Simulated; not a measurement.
Correlation energies from several functionals, in hartree. Species: Hg2+ [Xe] 4f14 5d10; Rg [Rn] 5f14 6d10 7s1. Calculated with a radial shooting solver on a logarithmic mesh with Libxc functionals: non-relativistic Kohn-Sham, r2SCAN, spin-polarised, spherical densities, point nucleus; meta-GGA in the generalised Kohn-Sham scheme. Every spin shell is full or empty, so the densities are truly spherical. Functionals are evaluated on that one density, not self-consistently.

[
 {"functional": "PW92", "Hg2+": "-8.2446", "Rg": "-12.087"},
 {"functional": "PZ", "Hg2+": "-8.2510", "Rg": "-12.104"},
 {"functional": "Wigner", "Hg2+": "-4.2441", "Rg": "-6.0202"},
 {"functional": "PBE", "Hg2+": "-4.8614", "Rg": "-7.3524"},
 {"functional": "OP (B88)", "Hg2+": "-4.2150", "Rg": "-6.1179"},
 {"functional": "revTPSS", "Hg2+": "-4.8975", "Rg": "-7.3960"},
 {"functional": "SCAN", "Hg2+": "-4.8749", "Rg": "-7.3974"},
 {"functional": "B95", "Hg2+": "-6.0286", "Rg": "-9.1883"}
]

Time and hardware: of two timed runs behind this, the shorter needed 0.37 s of wall time and the longer 0.65 s, on one thread (processor not recorded).
